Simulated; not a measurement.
Values are calculated unless marked as measured or tabulated.
Species: Hs11+. Configuration: [Rn] 5f11.

Code: a radial shooting solver on a logarithmic mesh with Libxc functionals. Model: scalar-relativistic Kohn-Sham, r2SCAN, spin-polarised, spherical densities, finite nucleus; open shells are filled with parallel spins first (spin-orbit coupling, left out, can overturn this in heavy ions); meta-GGA in the generalised Kohn-Sham scheme; Fermi nuclear charge, rms radius 5.97 fm (estimated from 0.836 A^(1/3) + 0.57 fm).

Energy parts (eV):
part                       energy
total                 -1156384.54
kinetic                1485648.92
electron-nucleus      -3023226.64
Hartree                 398294.76
exchange-correlation    -17101.59

Orbitals (lengths in bohr, moments of r in powers of bohr):
orbital  occ.  eigenvalue (eV)   <1/r>
1s up       1        -174493.1   170.6
1s down     1        -174493.1   170.6
2s up       1        -35089.12   40.33
2s down     1        -35089.10   40.33
2p up       3        -27076.58   29.85
2p down     3        -27076.56   29.85
3s up       1        -9464.521   14.51
3s down     1        -9463.444   14.52
3p up       3        -7309.258   11.66
3p down     3        -7308.049   11.66
3d up       5        -5892.669   10.55
3d down     5        -5891.724   10.55
4s up       1        -2789.306   6.354
4s down     1        -2788.817   6.351
4p up       3        -2088.880   5.280
4p down     3        -2088.631   5.279
4d up       5        -1546.748   4.734
4d down     5        -1546.384   4.734
4f up       7        -1029.316   4.379
4f down     7        -1028.433   4.379
5s up       1        -834.9705   2.979
5s down     1        -832.3449   2.985
5p up       3        -605.1969   2.484
5p down     3        -601.7399   2.489
5d up       5        -409.3217   2.130
5d down     5        -405.5777   2.132
5f up       7        -225.8822   1.726
5f down     4        -222.3574   1.721
6s up       1        -279.5759   1.401
6s down     1        -277.3497   1.391
6p up       3        -211.4915   1.147
6p down     3        -210.1403   1.140
6d up       0        -150.7792  0.9390
6d down     0        -149.8742  0.9351
6f up       0         -97.4369  0.7088
6f down     0         -96.5468  0.7078
7s up       0        -129.9212  0.7426
7s down     0        -129.0687  0.7430
7p up       0        -105.4794  0.6182
7p down     0        -104.6162  0.6153

The highest occupied level is 6p down at -210.14 eV. The spin density at the nucleus is -19.5 e/bohr^3 (1s 0.1, 2s -4.8, 3s -79.7, 4s 99.7, 5s -206.2, 6s 171.5). For comparison, the ionisation energy in NIST's Atomic Spectra Database is 227 eV (theoretical). In exact Kohn-Sham theory the highest level is minus the ionisation energy, but local and semilocal functionals leave it too shallow, through self-interaction and a potential that decays too fast; potentials with the right tail come closer. Summed over all electrons, <r^2> = 28.17 bohr^2, which gives a Langevin (diamagnetic) susceptibility term of -22.3 x 10^-6 cm^3/mol.

The run behind this took 0.41 s (wall time) on one thread (processor not recorded).
